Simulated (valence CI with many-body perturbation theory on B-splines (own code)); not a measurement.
Results of a calculation; reference values are marked as such.
**Lv³³⁺: magnetic and hyperfine properties of the levels**

Level of theory: valence CI with perturbative core correlation (CI+MBPT): five valence electrons over a frozen Dirac-Fock core [Xe] 4f14 5d10, radial functions for each j: 7 s, 7 p, 7 d, 7 f, 4 g, 2 h, with the one-electron correlation potential Σ1 (screened to all orders), the two-electron term Σ2, the three-electron term Σ3, Breit, model QED; selected single and double excitations, second order for the rest, scaled by the run's own slope (own B-spline code, finite nucleus).

No measured spectrum was set against this ion. As an estimate, large intervals hold to a few tenths of a per cent, small ones and those within an open d or f shell to about a per cent. Core correlation moves these levels by up to 19000 cm⁻¹, and in measured spectra 5 to 20 % of such shifts remained as error; rates that hang on mixing are uncertain with them. Among the levels kept, up to 350 cm⁻¹ of a level comes from second order outside the variational space, and about a tenth of that is noise between levels of different J, which matters for small intervals. The start configuration was taken from a lighter ion of the sequence.

A/g_I is the dipole constant over the nuclear g factor μ/I (μ in nuclear magnetons, uniformly magnetised nucleus), B/Q the quadrupole constant per barn. Both hold the static response of the core; the bare values leave it out. Large factors of s and p1/2 electrons are usually good to 5 to 10 %; those of open d and f shells near neutrality can be off by tens of per cent, and small factors of p3/2, d and f electrons come from cancelling terms and can be off by a factor of two or in sign, in half-filled shells by more. B is blank for J = 1/2, where it vanishes, and for nearly pure S terms. Energies count from the lowest level.

Levels are named by their leading jj configuration (3d3/2^4 stands for four electrons in 3d with j = 3/2), which in mixed levels can hold well under half, so a name can repeat and another be missing. Letters in brackets count levels of one name in rising energy.

```tsv
Level	E (cm⁻¹)	g	A/g_I (MHz)	A/g_I bare	B/Q (MHz/b)	B/Q bare
(5f5/2^5) J=5/2	0.0	0.750	8900	7380	-9320	-7090
(5f5/2^4 5f7/2) J=7/2 [a]	69916	0.974	4900	5200	-7680	-5910
(5f5/2^4 5f7/2) J=5/2 [a]	75329	0.916	5850	6100	-5770	-4060
(5f5/2^4 5f7/2) J=3/2 [a]	78856	0.845	6910	7130	-2970	-1920
(5f5/2^4 5f7/2) J=1/2	86611	-0.082	23400	15800		
(5f5/2^4 6s) J=7/2	91664	0.609	-299000	-285000	-6380	-4860
(5f5/2^4 5f7/2) J=15/2	92994	0.992	4470	5480	2960	1320
(5f5/2^4 5f7/2) J=9/2 [a]	93466	1.007	4220	5210	-3600	-2960
(5f5/2^4 5f7/2) J=11/2 [a]	99552	1.003	4230	5340	-412	-680
(5f5/2^4 5f7/2) J=13/2	102950	0.994	4400	5450	-169	-717
(5f5/2^4 6s) J=9/2	106310	0.942	286000	273000	-7180	-5500
(5f5/2^4 5f7/2) J=7/2 [b]	106760	1.079	2970	4690	608	317
(5f5/2^4 5f7/2) J=9/2 [b]	117360	1.085	2790	4750	6800	4750
(5f5/2^4 6s) J=3/2	118180	0.583	-528000	-503000	4460	3490
(5f5/2^4 6s) J=5/2	123670	1.142	532000	509000	5930	4630
(5f5/2^4 5f7/2) J=5/2 [b]	123690	1.256	1.74	3450	1580	871
(5f5/2^4 5f7/2) J=11/2 [b]	129610	1.107	2510	4840	12800	8930
(5f5/2^4 5f7/2) J=3/2 [b]	132710	1.513	-5050	139	5510	3780
(5f5/2^3 5f7/2^2) J=9/2 [a]	155460	1.028	3960	4490	-6010	-4550
(5f5/2^3 5f7/2^2) J=5/2 [a]	158500	0.915	5820	6170	-6510	-4690
(5f5/2^3 5f7/2^2) J=3/2 [a]	164170	0.756	8530	7180	244	25.2
(5f5/2^3 5f7/2^2) J=15/2 [a]	164990	1.062	3220	4830	-1000	-1420
(5f5/2^3 5f7/2^2) J=11/2 [a]	165010	1.044	3580	4640	-4270	-3320
(5f5/2^3 5f7/2^2) J=7/2 [a]	165290	1.049	3640	4230	79.2	69.6
(5f5/2^3 5f7/2^2) J=1/2	166690	0.219	17800	15300		
(5f5/2^3 5f7/2^2) J=13/2 [a]	168750	1.053	3400	4780	-2960	-2540
(5f5/2^4 6s) J=1/2	169220	2.406	2630000	2510000		
(5f5/2^3 5f7/2 6s) J=11/2	170090	1.044	174000	167000	-3980	-3230
(5f5/2^3 5f7/2 6s) J=9/2 [a]	170470	0.919	-106000	-100000	-4560	-3550
(5f5/2^4 5f7/2) J=7/2 [c]	171900	1.270	-501	3260	12900	8930
(5f5/2^3 5f7/2^2) J=17/2 [a]	173050	1.020	3990	5030	6380	4230
(5f5/2^3 5f7/2^2) J=5/2 [b]	176100	1.155	1860	3360	823	698
(5f5/2^3 5f7/2^2) J=7/2 [b]	178140	1.001	4240	5580	-899	-692
(5f5/2^3 5f7/2 6s) J=1/2	178620	-0.372	-902000	-863000		
(5f5/2^3 5f7/2^2) J=9/2 [b]	179720	1.089	2820	4260	5640	3860
(5f5/2^3 5f7/2 6s) J=7/2 [a]	180710	0.924	-152000	-143000	-6600	-4920
(5f5/2^3 5f7/2^2) J=3/2 [b]	183990	1.578	-5790	-2020	4160	2910
(5f5/2^3 5f7/2^2) J=15/2 [b]	184690	1.007	4220	5150	1310	878
(5f5/2^3 5f7/2^2) J=9/2 [c]	184770	1.031	3810	5020	-412	-378
(5f5/2^3 5f7/2 6s) J=3/2	185050	0.773	43300	41500	-4190	-2960
```

Run time: the calculation behind this took 25 min on one thread of Intel Xeon at 2.3 GHz. The host was shared with other jobs.
